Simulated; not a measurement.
Reactions of `[OH][GaH2]`.

Gas-phase electronic energies from the program, PBE0-D4/def2-TZVP geometries. CCSD(T)/CBS adds triple-zeta CCSD(T) − MP2 to the extrapolated MP2 energy (def2 sets, frozen cores). This one scheme is used for every species, atoms too. Functionals use def2-TZVPP. Open shells (•) are unrestricted, without spin–orbit coupling. Spin–orbit coupling would lower the free atoms: a little for F. For Br, Ga outer-core shells are correlated without core-valence functions, so the limit isn't a true one: a few kJ/mol of doubt a bond, and 10 to 20 or more in all where bonds break to atoms. Scalar relativity is left out up to krypton. One conformer a species, not always the lowest. Close contacts that the SMILES don't draw, and that count in the energies: Ga···S 2.53 Å in `S[PH][GaH2]`.

```json
{"reaction": "`[OH][GaH2]` → H• + `[O][GaH2]`•", "B97M-V (kJ/mol)": "490"}
{"reaction": "`[OH][GaH2]` + `O=CC(F)(F)Cl` → `O=[CH][GaH2]` + `OC(F)(F)Cl`", "B97M-V (kJ/mol)": "102"}
{"reaction": "`[OH][GaH2]` + `[OH]`• → `[O][GaH2]`• + H₂O", "B97M-V (kJ/mol)": "-17"}
{"reaction": "`[OH][GaH2]` + HBr → `[GaH2][Br]` + H₂O", "B97M-V (kJ/mol)": "-66"}
{"reaction": "`[OH][GaH2]` + `C[SiH](C)C` → `C[Si](C)(C)[GaH2]` + H₂O", "B97M-V (kJ/mol)": "72"}
{"reaction": "`[OH][GaH2]` + F• → `[O][GaH2]`• + H–F", "B97M-V (kJ/mol)": "-82"}
{"reaction": "`[OH][GaH2]` + `N#CO` → `N#C[O][GaH2]` + H₂O", "B97M-V (kJ/mol)": "-33"}
{"reaction": "`[OH][GaH2]` + `[SiH3]`• → `[O][GaH2]`• + SiH₄", "B97M-V (kJ/mol)": "91"}
{"reaction": "`[OH][GaH2]` + `[SiH3]N[SiH3]` → `[SiH3][N]([SiH3])[GaH2]` + H₂O", "B97M-V (kJ/mol)": "13"}
{"reaction": "`[OH][GaH2]` + `S[PH][GaH2]` → `[OH][GaH][GaH2]` + `PS`", "B97M-V (kJ/mol)": "32"}
```

Task: Give the CCSD(T)/CBS values in the same order. (Estimate.)

Result: Computed: 519, 105, -11, -73, 63, -77, -37, 112, -2, 24 kJ/mol.

Largest T1 diagnostic: 0.019, for `[O][GaH2]`•.

Wall-clock times of runs on species here (2 to 16 atoms): PBE0-D4/def2-TZVPP single point (21 runs), 0.15 to 11 s each on 2 to 4 threads, plus one NVIDIA H100 GPU for one of the runs; PBE0-D4/def2-TZVP vibrational analysis (20 runs), 0.8 s to 4.1 min each on 2 to 4 threads. They ran on various AMD EPYC, Arm Neoverse and Intel Xeon processors (where recorded). Some hosts and some GPUs were shared, and the program was a development build.
